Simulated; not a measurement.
Program: an electronic-structure code.

Input:

```yaml
crystal:
  periodic: [false, false, false]
  atoms:
    - { symbol: Ga, position_ang: [-0.645252, 0.400579, -0.147281] }
    - { symbol: O, position_ang: [0.754205, 1.253539, 0.522673] }
    - { symbol: S, position_ang: [-0.506152, -1.748039, -0.540013] }
    - { symbol: H, position_ang: [0.777165, -1.840393, -0.084159] }
    - { symbol: H, position_ang: [-1.920426, 1.237002, -0.424704] }
    - { symbol: H, position_ang: [1.54046, 0.697311, 0.673585] }
basis:
  gaussian: { orbitals: def2-SVP }
hamiltonian:
  xc: lda
neb:
  order_check: false
  images: 4
  f_tol: 0.05
  max_iterations: 8
  climbing: false
  final_atoms:
    - { symbol: Ga, position_ang: [-0.645252, 0.400579, -0.147281] }
    - { symbol: O, position_ang: [0.754205, 1.253539, 0.522673] }
    - { symbol: S, position_ang: [-0.506152, -1.748039, -0.540013] }
    - { symbol: H, position_ang: [0.777165, -1.840393, -0.084159] }
    - { symbol: H, position_ang: [-1.920426, 1.237002, -0.424704] }
    - { symbol: H, position_ang: [1.54046, 0.697311, 0.673585] }
  initial_path: idpp
```

Run as:

```bash
$ dft run input.yaml --threads 2 --pin off --max-ram 3072MiB --backend cpu --events-out ev --progress --plain --runs-dir out
```

Problem. Does this input run?

Solution. The input was rejected before any iteration.

```
Error: invalid value for `neb.final_atoms`: is identical to crystal.atoms — the two endpoints must differ for a path to exist
```

The LDA/def2-SVP path search behind this (6 atoms in its input) lasted 0.03 s of wall time on 2 threads of Arm Neoverse V1. The host was shared, so the time is rough. The program was a development build.
